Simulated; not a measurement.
`C[CH2][In]([F])[F]` + HCl → `[F][In]([F])[Cl]` + `CC` at 298.15 K and 1 bar (ligand exchange at the In–C bond).

Calculated with an electronic-structure code (gas phase, PBE0-D4/def2-TZVP geometries, no zero-point term in ΔE). CCSD(T)/CBS is the MP2 limit (def2-TZVPP, def2-QZVPP) plus CCSD(T) − MP2 in def2-TZVPP, frozen cores. This one scheme is used for every species. def2 core potentials past Kr. For In outer-core shells are correlated without core-valence functions, which leaves a few kJ/mol of doubt a bond. Each species was taken in one conformer, which may not be the lowest.

```csv
species,CCSD(T)/CBS energy (Eh),H − E (kJ/mol),S (J/(mol·K))
`C[CH2][In]([F])[F]`,-468.57870,202.0,385.5
HCl,-460.38127,26.6,186.8
`[F][In]([F])[Cl]`,-849.27843,28.9,328.9
`CC`,-79.71954,207.7,227.7
```

H − E and S are ideal-gas, rigid-rotor, harmonic terms from PBE0-D4/def2-TZVP, for one conformer and one mirror image of each species. 1 Eh = 2625.50 kJ/mol, R = 8.31446 J/(mol·K).

Task: By hand: ΔE, ΔH, ΔS and ΔG.

Result: ΔE = (-849.27843) + (-79.71954) − (-468.57870) − (-460.38127) = -0.03800 Eh = -99.8 kJ/mol. Δ(H − E) = 28.9 + 207.7 − 202.0 − 26.6 = 8.0, so ΔH = -91.8 kJ/mol. ΔS = 328.9 + 227.7 − 385.5 − 186.8 = -15.7 J/(mol·K). ΔG = -91.8 − 298.15 × (-15.7)/1000 = -87.1 kJ/mol.

Task: By hand: the equilibrium constant, and the temperature at which ΔG would vanish if ΔH and ΔS stayed fixed.

Result: log₁₀ K = −ΔG/(RT ln 10) = 15.3. ΔG = 0 at ΔH/ΔS = 5847 K, far beyond where these terms or the molecules hold.

ΔH outweighs TΔS. A doubt of 5 kJ/mol in ΔE shifts log₁₀ K by 0.9 here. Other conformers and mirror images would add mixing entropy, several J/(mol·K) or more a flexible species. Modes under 60 cm⁻¹, often nearly free rotors, make the harmonic entropy too high. These are equilibria of isolated gas molecules and say nothing of rates. Largest T1 diagnostic: 0.016 (customary marks: 0.02 for closed shells, 0.045 for open ones).

Wall-clock times of runs on species here (2 to 10 atoms): PBE0-D4/def2-TZVPP single point (4 runs), 0.2 to 2.9 s each on 2 to 4 threads; MP2/def2-QZVPP single point (2 runs), 6.5 to 21 s each on 2 to 4 threads; CCSD(T)/def2-TZVPP single point (4 runs), 0.25 s to 4.4 min each on 2 to 4 threads; CCSD(T)/def2-QZVPP single point (2 runs), 0.95 s to 4.8 min each on 2 threads. The processor was Arm Neoverse V1 (where recorded). Some hosts were shared, so the times are rough. The program was a development build.
